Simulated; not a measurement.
Results of a calculation; reference values are marked as such.
Effect of the nuclear size on neutral oganesson, [Rn] 5f14 6d10 7s2 7p6. Code: a radial shooting solver on a logarithmic mesh with Libxc functionals. Model: Dirac Kohn-Sham, exchange-only LDA, spin-unpolarised, spherical densities, finite nucleus; Fermi nuclear charge, rms radius 6.14 fm. The rms radius is varied about that value; shifts are against it.

| rms radius (fm) | total energy shift (eV) | density at nucleus (e/bohr^3) | 1s1/2 shift (meV) | 2s1/2 shift (meV) | 6s1/2 shift (meV) | 6p1/2 shift (meV) | 7s1/2 shift (meV) | 7p1/2 shift (meV) | 7p3/2 shift (meV) |
|---|---|---|---|---|---|---|---|---|---|
| 5.1106 | -1580 | 7.387e+07 | -543000 | -125000 | -727 | -141 | -126 | -17.0 | 4.36 |
| 5.8407 | -453 | 6.401e+07 | -155000 | -35700 | -208 | -40.5 | -36.1 | -4.88 | 1.25 |
| 6.1352 | 0 | 6.072e+07 | 0.000 | 0.000 | 0.000 | 0.000 | 0.000 | 0.000 | 0.000 |
| 6.4788 | 527 | 5.727e+07 | 181000 | 41500 | 241 | 47.2 | 41.9 | 5.69 | -1.46 |
| 7.3132 | 1800 | 5.028e+07 | 617000 | 141000 | 822 | 162 | 143 | 19.5 | -5.00 |

Slopes of the eigenvalues against <r^2> in GHz/fm^2, as finite differences over the two radii next to the reference (eigenvalue slopes, not the field-shift constants of lines): 1s1/2 1.03e+07, 2s1/2 2380000, 6s1/2 13800, 6p1/2 2700, 7s1/2 2400, 7p1/2 325, 7p3/2 -83.5.

Run times: 5 timed runs behind this needed 0.26 to 0.3 s of wall time each (median 0.27 s), on one thread (processor not recorded).
